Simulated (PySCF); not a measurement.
**Input and output**

[Ra(H2O)]2+ (singlet). PySCF 2.14.0, RKS B3LYP, Ra CRENBL with ECP78, O def2-SVP, H def2-SVP; non-relativistic Hamiltonian with scalar-relativistic core potentials where named; density fitting; no spin-orbit coupling. Purpose: singlet excitations, Tamm-Dancoff B3LYP.

```python
mol = gto.M(atom='''
Ra    -0.00000     0.00000    -0.11324
O     -0.00000     0.00000     2.56534
H      0.76908    -0.00000     3.18148
H     -0.76908     0.00000     3.18148''',
    basis={'Ra': 'CRENBL', 'O': 'def2-SVP', 'H': 'def2-SVP'},
    ecp={'Ra': 'CRENBL'},
    charge=2, spin=0)
mf = dft.RKS(mol, xc='B3LYP')
mf.grids.atom_grid = (50, 194)
mf = mf.density_fit()  # fitting sets: Ra AutoAux, O def2-universal-JKFIT, H def2-universal-JKFIT
mf.conv_tol = 1e-08; mf.max_cycle = 55
mf.kernel(dm0)  # dm0: converged density of the relaxed state
td = mf.TDA(); td.nstates = 8; td.kernel()
```

Run from Python with OMP_NUM_THREADS=2; the lines above give its settings. Where DIIS fails, smearing, a level shift and second-order steps follow.
It took 3.8 s on 2 threads of Intel(R) Xeon(R) Platinum 8375C CPU @ 2.90GHz (Ice Lake), on a shared host, from an already converged density.

Task: Where do the frontier levels lie, over both spins?

Result: HOMO -18.80 eV, LUMO -10.91 eV. 

Task: What are the Mulliken charges and spins?

Result: 
| atom | charge (e) | spin (e) |
| --- | --- | --- |
| Ra1 | 1.832 | 0.000 |
| O2 | -0.364 | 0.000 |
| H3 | 0.266 | 0.000 |
| H4 | 0.266 | 0.000 |

Task: Which singlet excitations follow (Tamm-Dancoff, 8 states)?

Result: 
| state | eV | oscillator strength |
| --- | --- | --- |
| 1 | 6.98 | 0.0087 |
| 2 | 8.02 | 0.0009 |
| 3 | 8.02 | 0.0010 |
| 4 | 8.04 | 0.0000 |
| 5 | 8.56 | 0.0641 |
| 6 | 8.86 | 0.0014 |
| 7 | 9.52 | 0.0411 |
| 8 | 9.60 | 0.0355 |
Functionals without range separation put charge-transfer states too low; the basis has no diffuse functions.

The geometry was relaxed with BP86 (Ra CRENBL with ECP78, O def2-SVP, H def2-SVP).
